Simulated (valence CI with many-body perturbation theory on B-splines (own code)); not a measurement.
## Sensitivity of CI+MBPT for Db⁷⁴⁺

Computed by configuration interaction combined with many-body perturbation theory (CI+MBPT): three valence electrons over a frozen Dirac-Fock core [Ar] 3d10, radial functions for each j: 6 s, 6 p, 5 d, 3 f, 1 g, with the one-electron correlation potential Σ1 (screened to all orders), the two-electron term Σ2, the three-electron term Σ3, Breit, model QED; selected single and double excitations, second order for the rest, scaled by the run's own slope (own B-spline code, finite nucleus).

No measured spectrum was set against this ion. As an estimate, large intervals hold to a few tenths of a per cent, small ones and those within an open d or f shell to about a per cent.

The reference run has the lowest level (4s^2 4p1/2) J=1/2 and an ionisation energy of 6385.78 eV. Its largest variational space holds 2873 state functions.

Levels are named by their leading jj configuration (3d3/2^4 stands for four electrons in 3d with j = 3/2), which in mixed levels can hold well under half, so a name can repeat and another be missing. Letters in brackets count levels of one name in rising energy.

Changed runs:
A. scale of Σ2 1 → 0.8
B. natural orbitals for correlation on → off
C. Breit term on → off; QED terms on → off
D. box radius (bohr) 1.5281 → 0.47 (bad on purpose)

Excitation energies of the reference run in cm⁻¹, and shifts in cm⁻¹:

```
                     Level  Reference      A      B       C
        (4s 4p1/2^2) J=1/2    1528480   +129   -241    +924
        (4s^2 4p3/2) J=3/2    5326880   -502   -488  +56578
(4s 4p1/2 4p3/2) J=3/2 [a]    6659870  -1446  -1104  +58053
    (4s 4p1/2 4p3/2) J=5/2    6779220   -824   -896  +60614
(4s 4p1/2 4p3/2) J=3/2 [b]    6927290   +117   -696  +59604
    (4s 4p1/2 4p3/2) J=1/2    6951180   +815   -679  +58211
        (4s^2 4d3/2) J=3/2    7585400  +1315   -271  +72333
     (4p1/2^2 4p3/2) J=3/2    8446960   +451  -1081  +60562
        (4s^2 4d5/2) J=5/2    8574270   +876   -448  +86155
(4s 4p1/2 4d3/2) J=3/2 [a]    8802120  -1035  -1218  +73423
    (4s 4p1/2 4d3/2) J=5/2    8918020   -543   -955  +75933
    (4s 4p1/2 4d3/2) J=1/2    9090690  +1159   -578  +73183
    Ionisation energy (eV)    6385.78  -0.06  -0.22  +14.19
```

Run D: It gave no result. The program said: "need at least one array to concatenate".

Run times: 5 timed runs behind this (1 unconverged or failed) lasted 22 to 38 s of wall time each (median 37 s), on one thread of Arm Neoverse N1. The hosts were shared, so the times are rough.
